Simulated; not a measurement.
Species: Pa2+. Configuration: [Rn] 5f3 (not the ground configuration).

Method: scalar-relativistic Kohn-Sham, BLYP, spin-polarised, spherical densities, finite nucleus; open shells are filled with parallel spins first (spin-orbit coupling, left out, can overturn this in heavy ions); Fermi nuclear charge, rms radius 5.6995 fm; computed with a radial shooting solver on a logarithmic mesh with Libxc functionals.

Energy parts (Ry):
part                        energy
total                  -54382.3828
kinetic                 63593.5910
electron-nucleus      -137280.3453
Hartree                 20231.6414
exchange-correlation     -927.2699

Orbitals (lengths in bohr, moments of r in powers of bohr; <r^-3> diverges for s and p1/2):
| orbital | occ. | eigenvalue (Ry) | <r^-3> | <r> |
|---|---|---|---|---|
| 1s up | 1 | -8298.494 | - | 0.01388 |
| 1s down | 1 | -8298.494 | - | 0.01388 |
| 2s up | 1 | -1545.833 | - | 0.05827 |
| 2s down | 1 | -1545.833 | - | 0.05827 |
| 2p up | 3 | -1290.075 | 45350 | 0.05412 |
| 2p down | 3 | -1290.075 | 45350 | 0.05412 |
| 3s up | 1 | -389.2410 | - | 0.1503 |
| 3s down | 1 | -389.2259 | - | 0.1503 |
| 3p up | 3 | -317.9983 | 10950 | 0.1543 |
| 3p down | 3 | -317.9826 | 10950 | 0.1543 |
| 3d up | 5 | -254.9079 | 1230 | 0.1402 |
| 3d down | 5 | -254.8959 | 1230 | 0.1402 |
| 4s up | 1 | -98.86200 | - | 0.3260 |
| 4s down | 1 | -98.85171 | - | 0.3260 |
| 4p up | 3 | -75.56554 | 2861 | 0.3506 |
| 4p down | 3 | -75.55697 | 2860 | 0.3507 |
| 4d up | 5 | -51.69077 | 291.9 | 0.3643 |
| 4d down | 5 | -51.68157 | 291.9 | 0.3643 |
| 4f up | 7 | -26.25134 | 64.73 | 0.3623 |
| 4f down | 7 | -26.23668 | 64.73 | 0.3622 |
| 5s up | 1 | -22.25814 | - | 0.6828 |
| 5s down | 1 | -22.20622 | - | 0.6819 |
| 5p up | 3 | -15.11855 | 662.7 | 0.7692 |
| 5p down | 3 | -15.04747 | 666.0 | 0.7680 |
| 5d up | 5 | -7.51483 | 54.15 | 0.9107 |
| 5d down | 5 | -7.42115 | 54.55 | 0.9086 |
| 5f up | 3 | -0.93434 | 4.332 | 1.640 |
| 5f down | 0 | -0.83463 | 4.188 | 1.700 |
| 6s up | 1 | -4.13024 | - | 1.521 |
| 6s down | 1 | -4.01846 | - | 1.526 |
| 6p up | 3 | -2.45525 | 103.2 | 1.878 |
| 6p down | 3 | -2.36243 | 100.6 | 1.894 |

The highest occupied level is 5f up at -12.712 eV. Spin moment in Bohr magnetons: 3.

Timing: the run behind this took 0.3 s of wall time on one thread (processor not recorded).
